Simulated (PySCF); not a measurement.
Computed with B3LYP-D3(BJ)/def2-TZVP // B3LYP-D3(BJ)/def2-SVP (PySCF). Isolated molecules, 0 K electronic values unless said otherwise. B3LYP has the VWN-RPA correlation part, as in Gaussian. Excitations are Tamm–Dancoff values on a coarser integration grid. The basis has no diffuse functions, so Rydberg states are missing or too high.

Reference species (SMILES): `c1c2-c(cccc1)cc(c2)C#N` (neutral, multiplicity 1).

```yaml
T1 excitation (TDA): 1.90 eV
S1 excitation (TDA): 2.37 eV
S1–T1 gap (TDA): 0.47 eV
```

After one change: the T1 excitation (TDA) rises by 0.14 eV; the S1 excitation (TDA) increases by 0.07 eV; the S1–T1 gap (TDA) falls by 0.07 eV.

**Question.** Name the change that produced these shifts. The new species is one of these.
(A) `N#Cc1ccccc2cccc1-2`
(B) `N#Cc1ccc2cccc-2cc1`
(C) `N#Cc1ccc2cccccc1-2`

**Answer.** C, `N#Cc1ccc2cccccc1-2`
